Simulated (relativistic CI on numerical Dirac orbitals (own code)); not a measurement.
**What each ingredient does to the levels of Np92+**

Base calculation: Dirac-Coulomb-Breit CI, KLI orbitals optimised for each configuration, a model potential for QED.

Configurations in the expansion: 1s, 2s, 2p, 3s, 3p, 3d, 4s, 4p, 4d, 4f, 5s, 5p, 5d, 5f, 5g, 6s, 6p, 6d. Levels of other configurations are missing.

Variants: (1) QED terms removed; (2) non-relativistic limit. Shifts of the energy above 1s ²S1/2, in eV, for the lowest level and the first level of each name with at least 55 % of one term (blank where a level changes its place among those of its configuration and J or its character, or is not in the variant):

| Level | Base | Δ(1) | Δ(2) |
| --- | --- | --- | --- |
| 1s ²S1/2 | 0 | 0 | 0 |
| 2p ²P°1/2 | 100088 | +264 | -11847 |
| 2s ²S1/2 | 100166 | +222 | -11924 |
| 2p ²P°3/2 | 104896 | +264 | -16655 |
| 3p ²P°1/2 | 120161 | +273 | -15576 |
| 3s ²S1/2 | 120184 | +260 | -15599 |
| 3d ²D3/2 | 121592 | +276 | -17007 |
| 3p ²P°3/2 | 121595 | +272 | -17010 |
| 3d ²D5/2 | 121956 | +275 | -17372 |
| 4p ²P°1/2 | 126970 | +274 | -16665 |
| 4s ²S1/2 | 126979 | +269 | -16674 |
| 4d ²D3/2 | 127566 | +276 | -17261 |
| 4p ²P°3/2 | 127567 | +274 | -17262 |
| 4f ²F°5/2 | 127720 | +276 | -17415 |

Cost: 3 timed runs behind this took 0.21 to 1.4 s of wall time each, on one thread (processor not recorded).
